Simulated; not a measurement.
The gradient vanishes at this geometry of [SbCl4]+.

```xyz
5

Sb     0.0000     0.0000     0.0000
Cl     1.8169    -0.6347    -1.1965
Cl     0.6294     0.5079     2.1169
Cl    -0.9420     1.8211    -0.9654
Cl    -1.5043    -1.6943     0.0450
```
Charge +1, spin multiplicity 1.

Question: A frequency calculation with PBE/def2-TZVP with def2 ECPs, unrestricted as run follows. What does it show?

Answer: Minimum. Modes (cm⁻¹): 99, 99, 128, 128, 128, 367, 419, 419, 419. No other multiplicity that converged ends lower. At this point <S²> = 0.00. Spin–orbit coupling is left out, which matters for heavy atoms.
